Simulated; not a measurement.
Problem. All-electron calculation, scalar-relativistic Kohn-Sham, PBE, spin-polarised, spherical densities, finite nucleus; open shells are filled with parallel spins first (spin-orbit coupling, left out, can overturn this in heavy ions); Fermi nuclear charge, rms radius of each element as measured or else 0.836 A^(1/3) + 0.57 fm. Program: a radial shooting solver on a logarithmic mesh with Libxc functionals. Response by self-consistent Sternheimer equations with the Hartree and adiabatic LDA kernel, the relativistic mass of each level held fixed and spin-orbit coupling left out. For heavy and open-shell atoms this level of theory can miss by tens of per cent. Rank Ar, At, Hf+, Ta, Au, Tb+ (NIST ground configurations) by static dipole polarisability, largest first.

Solution. Ta 80.10, Tb+ 69.98, Hf+ 50.60, At 42.14, Au 35.67, Ar 12.01 bohr^3.

Run times: 6 timed runs behind this took 0.53 to 2.3 s of wall time each (median 1.9 s), on one thread (processor not recorded).
